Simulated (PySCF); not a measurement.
Species: ZrCpBr3, C₅H₅Br₃Zr (singlet state).
SMILES: `[Br][Zr+]1234([Br])([Br])<-[cH]5[cH]->1[cH]->2[cH-]->3[cH]->45`

The closed-shell ground state was solved at several levels (PySCF, density fitting, gas phase). Isolated species at its PBE0-D3(BJ)/def2-SVP geometry, gas phase. Atoms past krypton carry effective core potentials; spin–orbit coupling is left out.

| level | basis functions | total energy (Eh) | HOMO (eV) | LUMO (eV) | gap (eV) | dipole (D) |
| --- | --- | --- | --- | --- | --- | --- |
| B3LYP/pcSseg-1 (def2-TZVP on Zr) | 273 | -7962.6084 | -7.56 | -2.48 | 5.08 | 4.06 |
| PBE0/pcSseg-1 (def2-TZVP on Zr) | 273 | -7961.3653 | -7.85 | -2.35 | 5.50 | 4.23 |

Task: Estimate the row for B3LYP/def2-SVPD, a basis of 297 functions; the other rows only guide the guess.

Result: Total energy -7962.3620 Eh, HOMO -7.57 eV, LUMO -2.52 eV, gap 5.05 eV, dipole 4.15 D.

Task: Over all these levels, which gives the widest orbital gap and which the narrowest?

Result: PBE0/pcSseg-1 (def2-TZVP on Zr) (global hybrid, 25 % exact exchange) has the widest, 5.50 eV, and B3LYP/def2-SVPD (global hybrid, 20 % exact exchange) the narrowest, 5.05 eV. Functional and basis both differ between the two, so the spread mixes both effects.

Task: How far do the dipole and the HOMO energy spread over the levels?

Result: The dipole runs from 4.06 to 4.23 D (mean 4.14 D) and the HOMO from -7.85 to -7.56 eV.

Wall times with 14 atoms in the input: B3LYP/pcSseg-1 Zr:def2-TZVP NMR shielding, 90 s; PBE0/pcSseg-1 Zr:def2-TZVP NMR shielding, 1.9 min; TDDFT B3LYP/def2-SVPD, 18 min. They ran on one thread of Arm Neoverse V2. This isn't a like-for-like benchmark. The hosts were shared with other jobs, which can slow a run.
